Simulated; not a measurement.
`CC(=O)[Te][SiH3]` + `BNC` → `BN(C)C` + `O=C[Te][SiH3]`  (substitution at a C–C bond)

Isolated molecules relaxed with PBE0-D4/def2-TZVP; ΔE leaves out vibrations. CCSD(T)/CBS is the MP2 limit (def2-TZVPP, def2-QZVPP) plus CCSD(T) − MP2 in def2-TZVPP, frozen cores. Functionals use def2-TZVPP. Elements past krypton have def2 core potentials. For Te outer-core shells are correlated without core-valence functions, which leaves a few kJ/mol of doubt a bond. One conformer a species, not always the lowest.

| level | ΔE (kcal/mol) | difference from CCSD(T)/CBS |
| --- | --- | --- |
| r2SCAN-D4 | 13.3 | 0.4 |
| PBE0-D4 | 13.2 | 0.3 |
| ωB97M-V | 13.3 | 0.4 |
| B2PLYP | 12.4 | -0.5 |
| PBE | 12.0 | -0.9 |
| r2SCAN | 13.2 | 0.3 |
| PBE0 | 12.8 | -0.1 |
| SCS-MP2/def2-TZVPP | 12.4 | -0.5 |
| CCSD/def2-TZVPP | 12.4 | -0.5 |
| CCSD(T)/def2-TZVPP | 12.3 | -0.6 |
| HF/def2-QZVPP | 13.4 | 0.5 |
| MP2/def2-QZVPP | 13.4 | 0.5 |
| SCS-MP2/def2-QZVPP | 12.8 | -0.1 |
| HF/CBS(def2) | 13.4 | 0.5 |
| MP2/CBS(def2) | 13.7 | 0.8 |
| CCSD/CBS(def2) | 13.1 | 0.2 |
| CCSD(T)/CBS | 12.9 | 0 |

Largest T1 diagnostic among the species: 0.016.

From PBE to PBE0 (25 % exact exchange), in def2-TZVPP and without D4, ΔE moves by +0.8 kcal/mol.

CCSD(T)/CBS has its own doubt, a few kJ/mol and more with outer-core shells, so smaller differences from it don't rank the levels.

Wall times of runs on species here (8 to 12 atoms): PBE0-D4/def2-TZVPP single point (4 runs), 0.85 to 6 s each; B97M-V/def2-TZVPP single point (2 runs), 2.5 to 20 s each; PBE0-D4/def2-TZVP relaxation (4 runs), 4.7 to 54 s each; CCSD(T)/def2-TZVPP single point (4 runs), 10 s to 5.8 min each. They ran on 2 to 4 threads of Arm Neoverse V1 or Arm Neoverse V2 (where recorded). Some hosts were shared with other jobs. The program was a development build.
